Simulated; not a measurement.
Reaction (ligand exchange at a B–Se bond): `B[Se]C(C)O` + `[SiH3]S` → `BS[SiH3]` + `CC(O)[SeH]`

Gas-phase electronic energies from the program, PBE0-D4/def2-TZVP geometries. CBS: MP2 limit from def2 TZ/QZ plus the TZ coupled-cluster correction, frozen cores. For Se outer-core shells are correlated without core-valence functions, which leaves a few kJ/mol of doubt a bond. Scalar relativity is left out up to krypton. Each species was taken in one conformer, which may not be the lowest.

`B[Se]C(C)O`:

Cartesian coordinates in Å:
```
B 1.257 -0.555 2.046
Se 1.000 0.850 0.814
C -0.156 -0.058 -0.546
C -1.318 0.825 -0.909
O 0.562 -0.335 -1.705
H 0.738 -1.615 1.857
H 1.944 -0.337 2.994
H -0.483 -0.970 -0.036
H -0.966 1.764 -1.341
H -1.926 1.046 -0.032
H -1.937 0.318 -1.653
H 1.285 -0.932 -1.491
```

`[SiH3]S`:

```xyz
6

Si   -0.264    0.334   -0.312
S     0.165   -1.516    0.668
H    -0.517    1.425    0.664
H    -1.488    0.070   -1.104
H     0.843    0.746   -1.212
H     1.261   -1.058    1.295
```

`BS[SiH3]`:

Cartesian coordinates in Å:
```
B -0.281 1.642 -0.371
S 1.183 0.689 -0.059
Si 0.287 -1.241 0.286
H -1.366 1.142 -0.345
H -0.130 2.801 -0.606
H -0.456 -1.674 -0.921
H -0.630 -1.171 1.448
H 1.393 -2.188 0.568
```

`CC(O)[SeH]`:

Cartesian coordinates in Å:
```
C -0.309 -0.955 0.058
C 0.193 0.377 -0.449
O 1.420 0.740 0.132
Se -1.084 1.827 -0.143
H -1.258 -1.220 -0.408
H 0.417 -1.743 -0.175
H -0.446 -0.926 1.141
H 0.269 0.361 -1.545
H 2.005 -0.025 0.092
H -1.205 1.563 1.297
```

| level | ΔE (eV) |
| --- | --- |
| CCSD(T)/def2-TZVPP | 0.20 |
| CCSD/CBS(def2) | 0.19 |

**Question.** What does CCSD(T)/CBS give? (Best estimate.)

**Answer.** Computed: +0.20 eV. The listed levels differ from it by 0.00, -0.01 eV.

Largest T1 diagnostic among the species: 0.014.

In def2-TZVPP, CCSD(T) changes the Hartree–Fock value by +0.07 eV (the triples alone add +0.01 eV) and MP2 changes it by +0.08 eV.

CCSD(T)/CBS has its own doubt, a few kJ/mol and more with outer-core shells, so smaller differences from it don't rank the levels.

Wall-clock times of runs on species here (6 to 12 atoms): PBE0-D4/def2-TZVPP single point (4 runs), 2.2 to 3.7 s each on 2 to 4 threads; PBE0-D4/def2-TZVP relaxation (4 runs), 7.5 s to 4 min each on 2 to 4 threads; PBE0-D4/def2-TZVP vibrational analysis (2 runs), 28 to 72 s each on 2 threads; CCSD(T)/def2-TZVPP single point (4 runs), 8 s to 5.7 min each on 2 to 4 threads. They ran on Arm Neoverse V1 or Arm Neoverse V2 (where recorded). Some hosts were shared, so the times are rough. The program was a development build.
